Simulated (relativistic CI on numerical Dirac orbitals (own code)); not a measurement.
## Calculated levels, No XCIX

Method of calculation: Dirac-Coulomb-Breit CI, orbitals from a KLI potential per configuration, QED by a radiative potential, unscaled Slater integrals (own radial code, finite nucleus).

CI space (outside the closed core 1s2): 2s2, 2s.2p, 2p2, 2p.3s, 2p.3p, 2s.3s, 2s.3p, 2s.3d, 2s.4s, 2s.4p, 2s.4d, 2s.4f, 2s.5s, 2s.5p, 3s2, 2s.5d, 2s.5f, 2s.5g, 3s.3p, 3p2. Levels of other configurations are missing.

| No. | Configuration | Term | J | E (eV) | % | Next component (%) | Lifetime (s) |
| --- | --- | --- | --- | --- | --- | --- | --- |
| 1 | 2s2 | 1S | 0 | 0.0 | 99 | 1 2p2 3P |  |
| 2 | 2s.2p | 3P° | 0 | 310.4 | 100 |  |  |
| 3 | 2s.2p | 3P° | 1 | 351.6 | 68 | 32 1P° | 8.87e-11 |
| 4 | 2p2 | 3P | 0 | 848.2 | 66 | 32 1S | 6.23e-12 |
| 5 | 2s.2p | 3P° | 2 | 7256.8 | 100 |  | 7.10e-13 |
| 6 | 2s.2p | 1P° | 1 | 7401.2 | 68 | 32 3P° | 2.52e-15 |
| 7 | 2p2 | 3P | 1 | 7715.7 | 100 |  | 3.34e-15 |
| 8 | 2p2 | 1D | 2 | 7728.9 | 66 | 34 3P | 3.46e-15 |
| 9 | 2p2 | 3P | 2 | 14697.6 | 66 | 34 1D | 1.71e-15 |
| 10 | 2p2 | 1S | 0 | 14805.4 | 67 | 33 3P | 1.62e-15 |
| 11 | 2s.3s | 3S | 1 | 24296.7 | 100 |  | 5.62e-16 |
| 12 | 2s.3s | 1S | 0 | 24361.9 | 99 |  | 6.67e-16 |
| 13 | 2s.3p | 3P° | 1 | 24429.0 | 66 | 33 1P° | 4.24e-16 |
| 14 | 2s.3p | 3P° | 0 | 24434.9 | 100 |  | 4.41e-14 |
| 15 | 2p.3s | 3P° | 0 | 24665.8 | 100 |  | 7.23e-16 |
| 16 | 2p.3s | 3P° | 1 | 24668.9 | 66 | 33 1P° | 6.19e-16 |
| 17 | 2p.3p | 3D | 1 | 24736.8 | 74 | 22 1P | 2.73e-16 |
| 18 | 2p.3p | 3P | 0 | 24843.4 | 66 | 33 1S | 2.67e-16 |
| 19 | 2s.3p | 3P° | 2 | 26497.2 | 100 |  | 1.33e-14 |
| 20 | 2s.3p | 1P° | 1 | 26509.0 | 67 | 33 3P° | 5.26e-16 |
| 21 | 2s.3d | 3D | 1 | 26542.4 | 100 |  | 1.33e-16 |
| 22 | 2s.3d | 3D | 2 | 26545.6 | 63 | 37 1D | 1.26e-16 |
| 23 | 2p.3p | 3D | 2 | 26843.8 | 50 | 33 1D | 7.97e-16 |
| 24 | 2p.3p | 3P | 1 | 26846.8 | 49 | 30 3S | 7.26e-16 |
| 25 | 2s.3d | 3D | 3 | 27013.4 | 100 |  | 1.61e-16 |
| 26 | 2s.3d | 1D | 2 | 27038.1 | 62 | 37 3D | 1.59e-16 |
| 27 | 2p.3s | 3P° | 2 | 31683.2 | 100 |  | 7.49e-16 |
| 28 | 2p.3s | 1P° | 1 | 31698.3 | 67 | 33 3P° | 4.42e-16 |
| 29 | 2p.3p | 3D | 2 | 31795.3 | 49 | 33 1D | 2.60e-16 |
| 30 | 2p.3p | 3P | 1 | 31796.5 | 50 | 29 3S | 2.58e-16 |

Energies count from the lowest computed level; ° marks odd parity; lifetimes are radiative, by E1, M1, E2, M2 decay to levels of this space only; some are left blank where a channel outside the calculation adds to the decay or the decay crosses a small, uncertain gap.

The mean weight of the leading LS term, summed over parents, in these 30 levels is 78 %, and that of the leading jj configuration (from the same eigenvectors) 100 %, so jj coupling describes them better and the LS labels are nominal.

At this charge energies of transitions that change n are usually good to better than 1 %, and those within a shell (Δn = 0) to a few per cent.

LS names give the leading component of a level, which can be under half, so a name can repeat, a term be missing and a line seem to break the LS rules.

Run time: the calculation behind this took 1.8 s on one thread (processor not recorded).
